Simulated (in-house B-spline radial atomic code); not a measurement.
**TDHF excitations of Ac+**

Method: TDHF. Computed with a B-spline radial code for spherical atoms: linear response of the closed shell [Rn] 7s2 with bare exchange (time-dependent Hartree-Fock); scalar-relativistic (spin-free one-electron X2C), finite nucleus, no spin-orbit coupling, no double excitations, S, P, D and F terms only; shells from n = 5 respond.

Spin-orbit coupling is strong here, so these LS terms don't match observed levels.

The program warns: unstable towards triplet excitations of multipole 2.

Command:
```bash
python run_td.py task.json out
```
Settings (radii: box in bohr, nucleus in fm):
```
Z                        89
electrons                88
configuration            [Rn] 7s2
hamiltonian              x2c
method                   hf
box_radius               41.61
rms_radius               5.66974
intervals                73
```

Cost of the run: 2.4 s on 1 thread of Arm Neoverse N1, with other jobs on the host.

The lowest states, in the order of their Tamm-Dancoff energies; the method's threshold (minus the highest occupied level) is 10.670 eV. Labels give the largest channel, * marks a mixed state, and oscillator strengths are full-response dipole values. Measured ¹D terms are left out, since they can mix with doubly excited terms. Energies in eV:

```
     state  full response  Tamm-Dancoff  oscillator strength  measured (J-weighted term)
7s → 6d 3D              ?             ?                    -                           ?
7s → 6d 1D          1.286         1.418                    -                           -
7s → 7p 3P          2.005         2.307                    -                       3.027
7s → 7p 1P          3.905         4.057                 2.32                           -
7s → 5f 3F          5.044         5.071                    -                           -
7s → 5f 1F          5.446         5.459                    -                       3.705
7s → 8s 3S          5.513         5.529                    -                           -
7s → 8s 1S          5.947         5.963                    -                           -
7s → 7d 3D          6.365         6.371                    -                           -
7s → 7d 1D          6.485         6.490                    -                           -
7s → 8p 3P          6.722         6.735                    -                           -
7s → 8p 1P          6.942         6.969               0.0479                           -
7s → 6f 3F          7.462         7.464                    -                           -
7s → 6f 1F          7.514         7.516                    -                           -
7s → 9s 3S              ?             ?                    -                           -
7s → 9s 1S          7.857         7.864                    -                           -
```

Problem. Where does 7s → 9s 3S lie?

Solution. At 7.722 eV in full response, 7.727 eV in Tamm-Dancoff.

Problem. Where does 7s → 6d 3D lie?

Solution. Its full-response frequency is imaginary, a sign that the ground state is unstable towards it, 0.402 eV in Tamm-Dancoff; measured 0.765 eV.

Problem. How large is the singlet-triplet splitting of 7s → 6d (D terms) in Tamm-Dancoff?

Solution. 1.02 eV, from the unrounded values.
